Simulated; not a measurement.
All-electron atom: Gd2+ in [Xe] 4f7 5d1. Calculated with a radial shooting solver on a logarithmic mesh with Libxc functionals: Dirac Kohn-Sham, HCTH/407, spin-unpolarised, spherical densities, finite nucleus; open shells fill j = l - 1/2 first; Fermi nuclear charge, rms radius 5.1569 fm.

Spin-orbit splittings of the eigenvalues, e(l+1/2) - e(l-1/2), with zeta = 2 splitting/(2l+1) and mean radii in bohr:

| shell | occ. | splitting (eV) | zeta (eV) | <r> j=l-1/2 | <r> j=l+1/2 |
|---|---|---|---|---|---|
| 2p | 6 | 695.8 | 463.9 | 0.07745 | 0.08428 |
| 3p | 6 | 142.9 | 95.28 | 0.2335 | 0.2465 |
| 3d | 10 | 31.22 | 12.49 | 0.2185 | 0.2225 |
| 4p | 6 | 31.86 | 21.24 | 0.5642 | 0.5936 |
| 4d | 10 | 5.777 | 2.311 | 0.6288 | 0.6392 |
| 4f | 7 | 0.7698 | 0.2200 | 0.8473 | 0.8591 |
| 5p | 6 | 4.428 | 2.952 | 1.483 | 1.574 |
| 5d | 1 | 0.3614 | 0.1445 | 2.353 | 2.404 |

Cost: the run behind this took 0.24 s (wall time) on one thread (processor not recorded).
